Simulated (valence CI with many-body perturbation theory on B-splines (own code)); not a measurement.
**Forbidden lines of Cf93+**

Computed by relativistic CI+MBPT: three valence electrons over a frozen Dirac-Fock core [He], radial functions for each j: 11 s, 11 p, 10 d, 8 f, 5 g, 2 h, with the one-electron correlation potential Σ1 (screened to all orders), the two-electron term Σ2, the three-electron term Σ3, Breit, model QED; selected single and double excitations, second order for the rest, scaled by the run's own slope (own B-spline code, finite nucleus).

No measured spectrum was set against this ion. As an estimate, large intervals hold to a few tenths of a per cent, small ones and those within an open d or f shell to about a per cent.

Lines 1 to 50 of 97 in falling wavelength, among levels below 2453.3 Ry, chosen from the decays that carry over 1 % of a level's rate. Wavelengths and rates use the calculated energies. Electric multipoles are in the length gauge with retardation, E1 and E2 with the static RPA response of the core. M1 uses the relativistic operator with retardation. Weak lines are less certain than strong ones. Lines between different terms over intervals too small for the method are left out, as are lines whose strength nearly cancels. The highest levels of a list are the least certain.

Levels are named by their leading jj configuration (3d3/2^4 stands for four electrons in 3d with j = 3/2), which in mixed levels can hold well under half, so a name can repeat and another be missing. Letters in brackets count levels of one name in rising energy.

| λ vac (nm) | Upper | Lower | Type | A (s⁻¹) | Branch % |
| --- | --- | --- | --- | --- | --- |
| 0.2267 | (2s 2p1/2 2p3/2) J=3/2 [a] | (2s 2p1/2^2) J=1/2 | M1 | 8.21e+11 | 25.8 |
| 0.2250 | (2s 2p1/2 2p3/2) J=5/2 | (2s 2p1/2^2) J=1/2 | E2 | 1.76e+10 | 48.2 |
| 0.2225 | (2s 2p3/2 3p3/2) J=7/2 | (2s 2p1/2 3p3/2) J=5/2 | M1 | 7.33e+11 | 1.5 |
| 0.2225 | (2s 2p3/2 3d5/2) J=9/2 | (2s 2p1/2 3d5/2) J=7/2 | M1 | 7.38e+11 | 25.4 |
| 0.2221 | (2s 2p3/2^2) J=5/2 | (2s 2p1/2 2p3/2) J=5/2 | M1 | 6.85e+11 | 1.2 |
| 0.2213 | (2s^2 2p3/2) J=3/2 | (2s^2 2p1/2) J=1/2 | M1 | 7.22e+11 | 38.2 |
| 0.2213 | (2s^2 2p3/2) J=3/2 | (2s^2 2p1/2) J=1/2 | E2 | 2.31e+10 | 1.2 |
| 0.2078 | (2s 2p1/2 2p3/2) J=5/2 | (2s^2 2p1/2) J=1/2 | M2 | 3.55e+09 | 9.7 |
| 0.1425 | (2s 2p1/2 5g9/2) J=7/2 | (2s 2p1/2 3d5/2) J=3/2 | E2 | 3.41e+12 | 1.0 |
| 0.1421 | (2p1/2^2 5g9/2) J=9/2 | (2p1/2^2 3d5/2) J=5/2 | E2 | 7.63e+12 | 2.2 |
| 0.1421 | (2s 2p1/2 5g9/2) J=9/2 [b] | (2s 2p1/2 3d5/2) J=5/2 [b] | E2 | 6.28e+12 | 1.8 |
| 0.1419 | (2s 2p1/2 5g9/2) J=9/2 [a] | (2s 2p1/2 3d5/2) J=5/2 [a] | E2 | 7.19e+12 | 2.1 |
| 0.1419 | (2s^2 5g9/2) J=9/2 | (2s^2 3d5/2) J=5/2 | E2 | 7.57e+12 | 2.2 |
| 0.1418 | (2s 2p1/2 5g9/2) J=11/2 | (2s 2p1/2 3d5/2) J=7/2 | E2 | 7.63e+12 | 2.2 |
| 0.1364 | (2s 2p1/2 5g7/2) J=5/2 | (2s 2p1/2 3d3/2) J=1/2 | E2 | 4.76e+12 | 1.4 |
| 0.1363 | (2s 2p1/2 5g7/2) J=7/2 [b] | (2s 2p1/2 3d3/2) J=3/2 [b] | E2 | 4.96e+12 | 1.4 |
| 0.1362 | (2p1/2^2 5g7/2) J=7/2 | (2p1/2^2 3d3/2) J=3/2 | E2 | 7.16e+12 | 2.1 |
| 0.1361 | (2s^2 5g7/2) J=7/2 | (2s^2 3d3/2) J=3/2 | E2 | 7.12e+12 | 2.0 |
| 0.1361 | (2s 2p1/2 5g7/2) J=7/2 [a] | (2s 2p1/2 3d3/2) J=3/2 [a] | E2 | 6.51e+12 | 1.9 |
| 0.1360 | (2s 2p1/2 5g7/2) J=9/2 | (2s 2p1/2 3d3/2) J=5/2 | E2 | 7.10e+12 | 2.0 |
| 0.07865 | (2s 2p1/2 3p1/2) J=1/2 [a] | (2s 2p1/2 2p3/2) J=3/2 [a] | E2 | 1.22e+13 | 1.6 |
| 0.07845 | (2s 2p3/2 3p1/2) J=3/2 [a] | (2s 2p3/2^2) J=5/2 | E2 | 7.44e+12 | 1.0 |
| 0.07844 | (2s^2 3p1/2) J=1/2 | (2s^2 2p3/2) J=3/2 | E2 | 1.56e+13 | 31.2 |
| 0.07844 | (2s^2 3p1/2) J=1/2 | (2s^2 2p3/2) J=3/2 | M1 | 1.25e+12 | 2.5 |
| 0.07183 | (2s 2p3/2 3p3/2) J=7/2 | (2s 2p3/2^2) J=3/2 | E2 | 6.34e+11 | 1.3 |
| 0.07159 | (2s 2p1/2 3p3/2) J=5/2 | (2s 2p1/2 2p3/2) J=3/2 [b] | E2 | 2.18e+12 | 2.4 |
| 0.07114 | (2s 2p3/2 3p3/2) J=7/2 | (2s 2p3/2^2) J=5/2 | E2 | 6.10e+12 | 12.4 |
| 0.07110 | (2s 2p1/2 3p3/2) J=5/2 | (2s 2p1/2 2p3/2) J=5/2 | E2 | 4.74e+12 | 5.2 |
| 0.07108 | (2s 2p1/2 3p3/2) J=3/2 [a] | (2s 2p1/2 2p3/2) J=3/2 [a] | E2 | 6.27e+12 | 1.4 |
| 0.07107 | (2s 2p3/2 3p3/2) J=1/2 [b] | (2s 2p3/2^2) J=3/2 | E2 | 1.07e+13 | 3.8 |
| 0.07100 | (2s^2 3p3/2) J=3/2 | (2s^2 2p3/2) J=3/2 | E2 | 8.58e+12 | 12.2 |
| 0.07040 | (2s 2p3/2 3p3/2) J=1/2 [b] | (2s 2p3/2^2) J=5/2 | E2 | 3.21e+12 | 1.2 |
| 0.06930 | (2s 2p3/2 3d5/2) J=9/2 | (2s 2p3/2^2) J=5/2 | M2 | 8.57e+11 | 29.6 |
| 0.06930 | (2s 2p3/2 3d5/2) J=9/2 | (2s 2p3/2^2) J=5/2 | E3 | 5.59e+10 | 1.9 |
| 0.05403 | (2s 2p1/2 3p3/2) J=5/2 | (2s 2p1/2^2) J=1/2 | E2 | 8.27e+12 | 9.0 |
| 0.05389 | (2s 2p3/2 3p3/2) J=7/2 | (2s 2p1/2 2p3/2) J=5/2 | E2 | 4.22e+12 | 8.6 |
| 0.05389 | (2s 2p3/2 3p3/2) J=7/2 | (2s 2p1/2 2p3/2) J=5/2 | M1 | 6.68e+11 | 1.4 |
| 0.05379 | (2s 2p3/2 3p3/2) J=7/2 | (2s 2p1/2 2p3/2) J=3/2 [a] | E2 | 7.14e+12 | 14.5 |
| 0.05375 | (2s^2 3p3/2) J=3/2 | (2s^2 2p1/2) J=1/2 | E2 | 1.11e+13 | 15.7 |
| 0.05373 | (2s 2p3/2 3p3/2) J=1/2 [b] | (2s 2p1/2 2p3/2) J=3/2 [b] | E2 | 1.00e+13 | 3.6 |
| 0.05294 | (2p1/2 2p3/2 3d3/2) J=5/2 [a] | (2s 2p1/2 2p3/2) J=1/2 | E2 | 2.19e+13 | 2.5 |
| 0.05291 | (2s 2p1/2 3d3/2) J=3/2 [a] | (2s^2 2p1/2) J=1/2 | E2 | 1.77e+13 | 1.0 |
| 0.05290 | (2p1/2 2p3/2 3d3/2) J=7/2 | (2s 2p1/2 2p3/2) J=3/2 [b] | E2 | 3.66e+13 | 8.5 |
| 0.05283 | (2s 2p1/2 3d3/2) J=5/2 | (2s^2 2p1/2) J=1/2 | E2 | 5.53e+13 | 5.8 |
| 0.05282 | (2s 2p3/2 3d5/2) J=9/2 | (2s 2p1/2 2p3/2) J=5/2 | M2 | 5.27e+11 | 18.2 |
| 0.05282 | (2s 2p3/2 3d5/2) J=9/2 | (2s 2p1/2 2p3/2) J=5/2 | E3 | 7.32e+10 | 2.5 |
| 0.05279 | (2p1/2^2 3d3/2) J=3/2 | (2s 2p1/2^2) J=1/2 | E2 | 7.49e+13 | 7.5 |
| 0.05273 | (2s 2p3/2 3d5/2) J=9/2 | (2s 2p1/2 2p3/2) J=3/2 [a] | E3 | 1.55e+11 | 5.3 |
| 0.05267 | (2p1/2 2p3/2 3d3/2) J=5/2 [a] | (2s 2p1/2 2p3/2) J=5/2 | E2 | 1.98e+13 | 2.3 |
| 0.05264 | (2p1/2 2p3/2 3d3/2) J=7/2 | (2s 2p1/2 2p3/2) J=5/2 | E2 | 3.20e+13 | 7.4 |

Timing: the calculation behind this needed 52 s of wall time on one thread of Intel Xeon 6975P-C (Granite Rapids). The host was shared with other jobs.
